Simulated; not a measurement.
Gas-phase electronic energies from the program, PBE0-D4/def2-TZVP geometries. CCSD(T)/CBS adds triple-zeta CCSD(T) − MP2 to the extrapolated MP2 energy (def2 sets, frozen cores). Functionals use def2-TZVPP. B3LYP here is the variant with VWN-RPA as its local correlation; programs differ in this. Each species was taken in one conformer, which may not be the lowest.

`C[SiH2]BO` + `NC[SiH2]Cl` → `CNC[SiH2]Cl` + `OB[SiH3]`  (substitution at a C–Si bond)

Problem. Is it downhill or uphill in electronic energy at CCSD(T)/CBS, and by how much? (Best estimate.)

Solution. The calculation gave: Uphill: ΔE = +72.4 kJ/mol.

Problem. What do these levels give: PBE-D4, ωB97M-V, r2SCAN, B3LYP, HF/def2-TZVPP, MP2/def2-TZVPP, SCS-MP2/def2-TZVPP, CCSD(T)/def2-TZVPP, HF/def2-QZVPP, MP2/def2-QZVPP, SCS-MP2/def2-QZVPP, HF/CBS(def2)? (An estimate is asked.)

Solution. The program gave: PBE-D4 68.9, ωB97M-V 72.1, r2SCAN 73.5, B3LYP 70.2, HF/def2-TZVPP 67.6, MP2/def2-TZVPP 73.0, SCS-MP2/def2-TZVPP 69.3, CCSD(T)/def2-TZVPP 69.1, HF/def2-QZVPP 67.7, MP2/def2-QZVPP 75.0, SCS-MP2/def2-QZVPP 71.3, HF/CBS(def2) 67.7 kJ/mol.

Largest T1 diagnostic among the species: 0.014.

Wall times of runs on species here (8 to 13 atoms): PBE-D4/def2-TZVPP single point (4 runs), 1.8 to 3.5 s each; CCSD(T)/def2-TZVPP single point (4 runs), 23 s to 7.1 min each. They ran on 2 to 4 threads of Arm Neoverse V1 or Intel Xeon Platinum 8581C. The hosts were shared, and the program was a development build.
